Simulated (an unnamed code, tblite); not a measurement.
Cost and result up the ladder for Cr octamethylporphyrin (C₂₈H₂₈CrN₄) (61 atoms). The state is a quintet with charge 0. Geometry: r2SCAN-D4/def2-SVP.

```xyz
61

C    -3.781    4.107   -0.876
C    -2.864    3.215   -0.109
C    -2.609    3.192    1.245
C    -3.181    4.052    2.322
C    -1.640    2.134    1.462
C    -1.118    1.782    2.708
C    -0.186    0.775    2.958
N     0.373   -0.036    2.000
C     1.232   -0.879    2.663
C     2.010   -1.866    2.058
C     2.050   -2.167    0.697
N     1.314   -1.529   -0.273
C     1.647   -2.128   -1.464
C     1.120   -1.781   -2.708
C     0.181   -0.780   -2.957
N    -0.376    0.034   -1.999
C    -1.239    0.872   -2.662
C    -2.012    1.864   -2.058
C    -2.045    2.171   -0.697
N    -1.312    1.531    0.272
C    -1.234    0.584   -4.085
C    -2.058    1.306   -5.098
C    -0.345   -0.451   -4.269
C     0.044   -1.140   -5.534
C     2.625   -3.178   -1.248
C     3.205   -4.030   -2.327
C     2.878   -3.203    0.106
C     3.802   -4.088    0.873
C     1.219   -0.598    4.087
C     2.034   -1.327    5.102
C     0.330    0.438    4.272
C    -0.066    1.121    5.538
H    -4.299    4.818   -0.217
H    -3.236    4.694   -1.635
H    -4.554    3.529   -1.412
H    -3.718    3.453    3.078
H    -2.394    4.610    2.857
H    -3.891    4.787    1.918
H    -1.474    2.350    3.571
H     2.651   -2.460    2.714
H     1.477   -2.348   -3.571
H    -2.653    2.458   -2.714
H    -1.886    0.915   -6.111
H    -3.137    1.213   -4.885
H    -1.827    2.385   -5.115
H    -0.489   -0.724   -6.401
H     1.125   -1.045   -5.733
H    -0.180   -2.220   -5.494
H     3.930   -4.753   -1.925
H     3.729   -3.424   -3.085
H     2.425   -4.602   -2.856
H     4.573   -3.506    1.405
H     3.262   -4.677    1.634
H     4.321   -4.798    0.213
H     3.114   -1.241    4.893
H     1.796   -2.404    5.116
H     1.861   -0.937    6.115
H    -1.150    1.036    5.723
H     0.452    0.692    6.407
H     0.171    2.198    5.510
Cr    0.000    0.000    0.000
```

The unnamed code on 2 threads of AMD EPYC 7R13 on a shared host and a share (18 GiB) of an NVIDIA H100 80GB HBM3; xTB runs through tblite. Times are rough, summed over both states, and most runs start from the orbitals of an earlier one. PBE0-D4/def2-SVP serves as the yardstick here, not as an exact answer. The other state is a sextet, and no other spin of it was run.

The xTB rows come from tblite. HSE06 is defined as in plane-wave codes, on full-range PBE exchange. Single mean-field runs in def2-SVP are fitted with def2-universal-jkfit.

Raw xTB energies of ions are shifted by several eV, and xTB has no spin-polarisation term.

```csv
level,functions,wall time,vertical IE (eV),difference from PBE0-D4/def2-SVP (eV),remarks
GFN2-xTB,165,–,11.05,4.81,–
GFN1-xTB,193,–,12.07,5.84,–
BHLYP-D4/def2-SVP,619,18 s,5.89,-0.34,spin-contaminated (⟨S²⟩ 8.93) (+1 sextet)
PBE-D4/def2-SVP (with forces),619,19 s,6.23,0.00,lower spin may lie lower (+1 sextet)
PBE0-D4/def2-SVP,619,20 s,6.23,0.00,–
r2SCAN-D4/def2-SVP (with forces),619,21 s,6.19,-0.04,–
HSE06-D4/def2-SVP,619,24 s,6.24,0.01,–
ωB97X-V/def2-SVP,619,45 s,5.99,-0.24,spin-contaminated (⟨S²⟩ 8.91) (+1 sextet)
```
